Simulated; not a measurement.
Reactions of CdH5NOSi (`[NH2][Cd][O][SiH3]`).

Gas-phase electronic energies from the program, PBE0-D4/def2-TZVP geometries. CCSD(T)/CBS is the MP2 limit (def2-TZVPP, def2-QZVPP) plus CCSD(T) − MP2 in def2-TZVPP, frozen cores. This one scheme is used for every species. Elements past krypton have def2 core potentials. For Cd, In outer-core shells are correlated without core-valence functions, which leaves a few kJ/mol of doubt a bond. One conformer a species, not always the lowest.

Q: Order these by ΔE at CCSD(T)/CBS, lowest first. (Estimate.)
A. `[NH2][Cd][O][SiH3]` + `OB(O)O` → `OB(O)O[SiH3]` + `[NH2][Cd][OH]`
B. `[NH2][Cd][O][SiH3]` + `O[Si](Cl)(Cl)Cl` → `[SiH3]O[Si](Cl)(Cl)Cl` + `[NH2][Cd][OH]`
C. `[NH2][Cd][O][SiH3]` + `[OH][AlH][AlH2]` → `[OH][Cd][O][SiH3]` + `[NH2][AlH][AlH2]`
D. `[NH2][Cd][O][SiH3]` + `[SH][In]([Cl])[Cl]` → `[NH2][Cd][Cl]` + `[SiH3][O][In]([SH])[Cl]`
E. `[NH2][Cd][O][SiH3]` + `CSCS` → `CSCS[SiH3]` + `[NH2][Cd][OH]`

A: D (-27.9 kJ/mol), B (+2.4 kJ/mol), A (+19.5 kJ/mol), C (+32.1 kJ/mol), E (+49.2 kJ/mol).

Largest T1 diagnostic: 0.016, for `[OH][Cd][O][SiH3]`.

Wall times of runs on species here: PBE0-D4/def2-TZVP vibrational analysis (11 runs), 39 s to 3.7 min each. They ran on 2 to 4 threads of various AMD EPYC, Arm Neoverse and Intel Xeon processors (where recorded). Some shared hosts; development build.
